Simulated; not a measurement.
The same isomerisation along the group O, S, Se.

Isolated molecules relaxed with PBE0-D4/def2-TZVP; ΔE leaves out vibrations. CCSD(T)/CBS adds triple-zeta CCSD(T) − MP2 to the extrapolated MP2 energy (def2 sets, frozen cores). Functionals use def2-TZVPP. B3LYP here is the variant with VWN-RPA as its local correlation; programs differ in this. For Se outer-core shells are correlated without core-valence functions, which leaves a few kJ/mol of doubt a bond. Scalar relativity is left out up to krypton.

| reaction | CCSD(T)/CBS(def2) (kJ/mol) |
| --- | --- |
| `FC1O[SiH2]1` → `F[SiH]1CO1` | ? |
| `FC1[SiH2]S1` → `F[SiH]1CS1` | -233 |
| `FC1[SiH2][Se]1` → `F[SiH]1C[Se]1` | -238 |

Task: Fill in the missing values. (Estimate.)

Result: the program gave: `FC1O[SiH2]1` → `F[SiH]1CO1`: -211.5 kJ/mol.

Largest T1 diagnostic: 0.015, for `FC1O[SiH2]1`.

Wall times of runs on species here: PBE0-D4/def2-TZVP vibrational analysis (6 runs), 62 s to 2.2 min each. They ran on 2 threads of various AMD EPYC, Arm Neoverse and Intel Xeon processors. Shared hosts; development build.
